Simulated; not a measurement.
C2H5GeN can be A, `[CH3][GeH2][C]#N`, or B, `C#[C][GeH2][NH2]`.

Program: an electronic-structure code. Geometries: PBE0-D4/def2-TZVP. ΔE: electronic, gas phase. CCSD(T)/CBS adds triple-zeta CCSD(T) − MP2 to the extrapolated MP2 energy (def2 sets, frozen cores). DFT in def2-TZVPP. B3LYP here is the variant with VWN-RPA as its local correlation; programs differ in this. For Ge outer-core shells are correlated without core-valence functions, which leaves a few kJ/mol of doubt a bond. Scalar relativity is left out up to krypton. One conformer a species, not always the lowest.

Which is lower in electronic energy at CCSD(T)/CBS, and by how much? (Best estimate.)

The calculation gave: A, by 117.5 kJ/mol.

Give E(B) − E(A) in kJ/mol with B2PLYP, LDA (SPW92), r2SCAN-D4, B3LYP, ωB97M-V, MP2/def2-TZVPP, CCSD(T)/def2-TZVPP. (Best estimate.)

The program gave: B2PLYP 123.7, LDA (SPW92) 109.1, r2SCAN-D4 122.1, B3LYP 122.5, ωB97M-V 123.0, MP2/def2-TZVPP 123.8, CCSD(T)/def2-TZVPP 125.7. None reverses the order clearly.

Does the order hold for the free energy at 298.15 K (harmonic terms from PBE0-D4)? (Estimate.)

Computed: Yes: G(B) − G(A) = +118.0 kJ/mol, for one conformer each.

Largest T1 diagnostic: 0.012.

Leaving LDA and LC-ωPBE aside and taking each functional with its dispersion term where it has one, the values, not all of them listed here, spread over 7.3 kJ/mol, from r2SCAN0-D4 to ωB97X-V. LDA lies −14.3 kJ/mol from PBE without D4. At CCSD(T), def2-SVP lies +26.8 kJ/mol from the extrapolated value and def2-TZVPP +8.2 kJ/mol.

Wall-clock times of runs on species here (9 atoms): LC-wPBE/def2-TZVPP single point, 2.7 s; r2SCAN0-D4/def2-TZVPP single point (2 runs), 5.5 to 7.6 s each; wB97M-V/def2-TZVPP single point (2 runs), 12 to 18 s each; PBE0-D4/def2-TZVP vibrational analysis (2 runs), 2.3 to 4.5 min each. They ran on 2 threads of Arm Neoverse V2 (where recorded). Some hosts were shared, so the times are rough. The program was a development build.
